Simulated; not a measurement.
Values are calculated unless marked as measured or tabulated.
The bromine ion Br2+, configuration [Ar] 3d10 4s2 4p1 4d2 (not the ground configuration). Code: a radial shooting solver on a logarithmic mesh with Libxc functionals. Model: Dirac Kohn-Sham, BLYP, spin-unpolarised, spherical densities, finite nucleus; open shells are shared between the two j in proportion to 2j + 1; Fermi nuclear charge, rms radius 4.1629 fm.

Unscreened Slater integrals over Kohn-Sham orbitals (eV). Large and small components are both included.

\begin{tabular}{lr}
integral & value \\ \hline
F0(4d5/2,4d5/2) & 9.1729 \\
F2(4d5/2,4d5/2) & 4.6932 \\
F4(4d5/2,4d5/2) & 3.0717 \\
F0(4d5/2,4d3/2) & 9.1923 \\
F2(4d5/2,4d3/2) & 4.7025 \\
G2(4d5/2,4d3/2) & 4.7020 \\
G4(4d5/2,4d3/2) & 3.0771 \\
F0(4d5/2,4p3/2) & 10.726 \\
F2(4d5/2,4p3/2) & 4.9900 \\
G1(4d5/2,4p3/2) & 5.8822 \\
G3(4d5/2,4p3/2) & 3.5728 \\
F0(4d5/2,4p1/2) & 10.773 \\
G3(4d5/2,4p1/2) & 3.5161 \\
F0(4d3/2,4d3/2) & 9.2118 \\
F2(4d3/2,4d3/2) & 4.7120 \\
F0(4d3/2,4p3/2) & 10.760 \\
F2(4d3/2,4p3/2) & 5.0191 \\
G1(4d3/2,4p3/2) & 5.9344 \\
G3(4d3/2,4p3/2) & 3.6039 \\
F0(4d3/2,4p1/2) & 10.807 \\
G1(4d3/2,4p1/2) & 5.8432 \\
F0(4p3/2,4p3/2) & 13.692 \\
F2(4p3/2,4p3/2) & 7.2306 \\
F0(4p3/2,4p1/2) & 13.802 \\
G2(4p3/2,4p1/2) & 7.2814 \\
F0(4p1/2,4p1/2) & 13.914 \\
\end{tabular}

Cost: the run behind this took 0.11 s on one thread of Arm Neoverse V2. The host was shared with other jobs, which can slow a run.
